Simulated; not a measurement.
Sc I, configuration [Ar] 3d2.5 4s0.5 (fractional occupations, a model configuration).

Method: Dirac Kohn-Sham, PBEsol, spin-unpolarised, spherical densities, finite nucleus; open shells are shared between the two j in proportion to 2j + 1; Fermi nuclear charge, rms radius 3.5459 fm; computed with a radial shooting solver on a logarithmic mesh with Libxc functionals.

Energy parts (eV):
part                      energy
total                 -20763.544
kinetic                20942.497
electron-nucleus      -49447.168
Hartree                 8777.750
exchange-correlation   -1036.623

Orbitals (lengths in bohr, moments of r in powers of bohr; r(90%) holds 90 % of the orbital's charge):
orbital  occ.  eigenvalue (eV)     <r^2>      <r^4>  r(90%)   <1/r>
1s1/2       2        -4387.543  0.007187  0.0001330   0.131   20.75
2s1/2       2        -469.4658    0.1399    0.03461   0.535   4.303
2p1/2       2        -386.9174    0.1158    0.02787   0.505   4.234
2p3/2       4        -382.2799    0.1177    0.02869   0.508   4.185
3s1/2       2         -51.2513     1.361      3.046    1.63   1.295
3p1/2       2         -30.4600     1.656      4.942    1.83   1.164
3p3/2       4         -29.9642     1.680      5.090    1.85   1.153
3d3/2       1          -1.0091     10.92      468.9    5.27  0.6102
3d5/2     1.5          -0.9889     11.12      486.4    5.31  0.6063
4s1/2     0.5          -3.4554     18.79      600.2    6.12  0.3211

The highest occupied level is 3d5/2 at -0.989 eV. The density falls to 0.001 e/bohr^3 at r = 4.69 bohr. Summed over all electrons, <r^2> = 50.75 bohr^2, which gives a Langevin (diamagnetic) susceptibility term of -40.2 x 10^-6 cm^3/mol.

The calculation behind this took 0.15 s of wall time on one thread (processor not recorded).
